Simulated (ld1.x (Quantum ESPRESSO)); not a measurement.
**PBE TM dataset for W, fully relativistic all-electron reference.**

* Element: W
* Generator: ld1.x (Quantum ESPRESSO) 7.5
* Type: norm-conserving Troullier–Martins (Kleinman–Bylander form)
* Functional: PBE
* Relativity: fully relativistic
* Frozen core: [Kr] 4d10 4f14 5s2
* Valence charge: 12
* Reference configuration: 5p6 5d4 6s2 6p0
* Partial waves: 5p (bound): rc 1.50 bohr; 5d (bound): rc 2.60 bohr; 6s (bound): rc 2.10 bohr
* Local potential: the s channel
* Core correction: a·sin(br)/r model core inside 0.90 bohr

Open shells are filled in proportion to 2j + 1 (rel_dist='average').

Problem. Estimate the cutoffs (Ry, on a coarse ladder) from which the occupation-weighted sum of valence levels, in a spherical-Bessel basis at the reference potential, stays within 10 and 1 mRy of its value at 400 Ry.

Solution. 80 Ry and 100 Ry.

Problem. What does a ghost test show?

Solution. No extra level below or beside the all-electron valence levels (p1/2, p3/2, d3/2, d5/2, s, f tested).

Problem. Which valence shell sets the plane-wave cutoff?

Solution. 5p: its level needs 90 Ry to come within 1 mRy, against 30 Ry for 6s.

Problem. Tests: 5p6 5d4 6s1 6p0; 5p6 5d4 6s0 6p0; 5p6 5d3 6s0 6p0; 5p6 5d3 6s2 6p0; 5p5 5d4 6s2 6p0; 5p6 5d4 6s1 6p1; 5p6 5d2 6s0 6p0. Which has the largest error in its energy relative to the reference configuration, and how large is it?

Solution. 5p6 5d4 6s1 6p1, with -466 meV (all-electron minus pseudo) on +4.46 eV.

Run time: the calculation behind this needed 1.9 s (wall time) on one thread (processor not recorded).
